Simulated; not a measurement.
Program: an electronic-structure code. Geometries: PBE0-D4/def2-TZVP. ΔE: electronic, gas phase. CBS: MP2 limit from def2 TZ/QZ plus the TZ coupled-cluster correction, frozen cores. Functionals use def2-TZVPP. HSE06 is defined as in plane-wave codes. Each species was taken in one conformer, which may not be the lowest.

Reaction (isomerisation): `N[C@H]1O[Si@@H]1[SiH3]` → `C=N[SiH2][SiH2]O`

```
             level  ΔE (kcal/mol)  difference from CCSD(T)/CBS
            PBE-D4          -26.5                          6.9
         revPBE-D4          -27.7                          5.7
        r2SCAN0-D4          -30.5                          2.9
          HSE06-D4          -28.3                          5.1
      CAM-B3LYP-D4          -33.5                         -0.1
               PBE          -26.2                          7.2
            revPBE          -27.2                          6.2
              BLYP          -32.6                          0.8
              PBE0          -28.0                          5.4
           r2SCAN0          -30.3                          3.1
RPA@PBE/def2-TZVPP          -33.0                          0.4
  CCSD(T)/def2-SVP          -33.1                          0.3
     HF/def2-TZVPP          -42.8                         -9.4
   CCSD/def2-TZVPP          -34.8                         -1.4
    MP2/def2-QZVPP          -33.0                          0.4
    CCSD/CBS(def2)          -34.5                         -1.1
       CCSD(T)/CBS          -33.4                            0
```

Largest T1 diagnostic among the species: 0.015.

Leaving LDA and LC-ωPBE aside and taking each functional with its dispersion term where it has one, the values, not all of them listed here, spread over 10.1 kcal/mol, from BHLYP-D4 to PBE-D4. LDA lies +4.4 kcal/mol from PBE without D4. From BLYP to BHLYP (50 % exact exchange), in def2-TZVPP and without D4, ΔE moves by −3.5 kcal/mol. In def2-TZVPP, CCSD(T) changes the Hartree–Fock value by +9.1 kcal/mol (the triples alone add +1.1 kcal/mol) and MP2 changes it by +9.7 kcal/mol.

CCSD(T)/CBS has its own doubt, a few kJ/mol and more with outer-core shells, so smaller differences from it don't rank the levels.

Wall-clock times of runs on species here (12 atoms): revPBE-D4/def2-TZVPP single point (2 runs), 2.2 to 2.4 s each; LC-wPBE/def2-TZVPP single point (2 runs), 3.2 to 3.3 s each; CAM-B3LYP-D4/def2-TZVPP single point (2 runs), 3.8 to 4.3 s each; r2SCAN0-D4/def2-TZVPP single point (2 runs), 6 s each; PBE0-D4/def2-TZVP relaxation (2 runs), 51 to 84 s each; CCSD(T)/def2-TZVPP single point (2 runs), 3.3 to 3.5 min each. They ran on 4 threads of Arm Neoverse V1. The hosts were shared, so the times are rough. The program was a development build.
